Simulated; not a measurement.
Reactions of CH5BN2O (`C=NB(N)O`).

Program: an electronic-structure code. Geometries: PBE0-D4/def2-TZVP. ΔE: electronic, gas phase. CBS: MP2 limit from def2 TZ/QZ plus the TZ coupled-cluster correction, frozen cores. This one scheme is used for every species, atoms too. Functionals use def2-TZVPP. No spin–orbit coupling; open shells (•) take unrestricted orbitals. Spin–orbit coupling would lower the free atoms: a little for B, C, O. Elements past krypton have def2 core potentials. Bonds to Sb are less sure, by a few kJ/mol each and by 10 to 20 or more in all where they break to atoms, as the def2 sets lack core-valence functions. One conformer a species, not always the lowest.

```json
{"reaction": "`C=NB(N)O` + `NCF` → `NB(O)NCF` + `C=N`", "PBE-D4 (kcal/mol)": "-5.8", "CCSD/CBS(def2) (kcal/mol)": "-7.0"}
{"reaction": "`C=NB(N)O` → B• + C• + 5 H• + 2 N• + O•", "PBE-D4 (kcal/mol)": "1014.9", "CCSD/CBS(def2) (kcal/mol)": "963.6"}
{"reaction": "`C=NB(N)O` + `O[SiH2][SiH2][SiH2]F` → `NB(O)[SiH2]F` + `C=N[SiH2][SiH2]O`", "PBE-D4 (kcal/mol)": "8.3", "CCSD/CBS(def2) (kcal/mol)": "8.7"}
{"reaction": "`C=NB(N)O` + BH₃ → `BB(O)N=C` + NH₃", "PBE-D4 (kcal/mol)": "21.2", "CCSD/CBS(def2) (kcal/mol)": "26.6"}
{"reaction": "`C=NB(N)O` → `N=COBN`", "PBE-D4 (kcal/mol)": "10.8", "CCSD/CBS(def2) (kcal/mol)": "14.4"}
{"reaction": "`C=NB(N)O` + `C[CH2][AlH][CH3]` → `CB(N)O` + `C=[N][AlH][CH2]C`", "PBE-D4 (kcal/mol)": "-9.3", "CCSD/CBS(def2) (kcal/mol)": "-9.3"}
{"reaction": "`C=NB(N)O` → `NB1NCO1`", "PBE-D4 (kcal/mol)": "5.0", "CCSD/CBS(def2) (kcal/mol)": "7.1"}
{"reaction": "`C=NB(N)O` + `[OH][Al]([F])[F]` → `C=NB(O)F` + `[NH2][Al]([OH])[F]`", "PBE-D4 (kcal/mol)": "9.2", "CCSD/CBS(def2) (kcal/mol)": "10.3"}
{"reaction": "`C=NB(N)O` + H₂ → `NBO` + `C=N`", "PBE-D4 (kcal/mol)": "6.0", "CCSD/CBS(def2) (kcal/mol)": "4.5"}
{"reaction": "`C=NB(N)O` + `[BH2][SbH][CH3]` → `BB(O)N=C` + `[CH3][SbH][NH2]`", "PBE-D4 (kcal/mol)": "30.3", "CCSD/CBS(def2) (kcal/mol)": "33.3"}
```

Question: Give the CCSD(T)/CBS values in the same order. (Best estimate.)

Answer: the program gave: -7.1, 980.8, 8.2, 26.0, 13.7, -9.2, 7.3, 10.4, 5.3, 33.0 kcal/mol.

Largest T1 diagnostic: 0.015, for `[BH2][SbH][CH3]`.

Wall times of runs on species here (2 to 13 atoms): PBE-D4/def2-TZVPP single point (22 runs), 0.1 to 3.6 s each on 2 to 4 threads; PBE0-D4/def2-TZVPP single point (22 runs), 0.05 to 3.8 s each on 2 to 4 threads; PBE0-D4/def2-TZVP relaxation (22 runs), 0.15 s to 2.5 min each on 2 to 4 threads; CCSD(T)/def2-TZVPP single point (22 runs), 0.1 s to 3.9 min each on 2 to 4 threads, plus one NVIDIA H100 GPU for 2 of the runs; PBE0-D4/def2-TZVP vibrational analysis (20 runs), 0.15 s to 3.2 min each on 2 to 4 threads. They ran on various AMD EPYC, Arm Neoverse and Intel Xeon processors (where recorded). Some hosts and some GPUs were shared, and the program was a development build.
